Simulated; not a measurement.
C2H8O2Si (`CO[SiH2]OC`) from Hartree–Fock to CCSD(T)

```xyz
13

C     2.5030    0.7438   -0.3416
O     1.1263    0.9373   -0.1229
Si    0.0545   -0.2871   -0.0228
O    -1.3861    0.4321    0.2328
C    -2.5909   -0.2804    0.3786
H     2.6945    0.2571   -1.3049
H     2.9864    1.7219   -0.3482
H     2.9579    0.1391    0.4516
H     0.3991   -1.2011    1.1047
H     0.0336   -1.0791   -1.2868
H    -2.5638   -0.9461    1.2490
H    -3.3966    0.4411    0.5223
H    -2.8177   -0.8786   -0.5116
```

The species carries charge 0 and has multiplicity 1. Geometry: relaxed with PBE0-D4/def2-TZVP. It is one conformer, not always the lowest. Frozen core, restricted reference. CBS rows extrapolate triple and quadruple zeta; past MP2 they add the triple-zeta difference.

```csv
basis,HF (Eh),MP2 corr.,CCSD corr.,(T),CCSD(T) total
def2-TZVPP,-519.23275,-0.94433,-0.98897,-0.03489,-520.25661
def2-QZVPP,-519.25401,-1.01465,–,–,–
CBS(def2),-519.25694,-1.06674,-1.11139,as TZ,-520.40322
```

Wall-clock times of runs on this molecule (13 atoms): PBE0-D4/def2-TZVPP single point, 9 s; PBE0-D4/def2-TZVP relaxation, 39 s. They ran on one NVIDIA H100 GPU, with 2 threads of AMD EPYC 7R13. The hosts and some GPUs were shared, and the program was a development build.
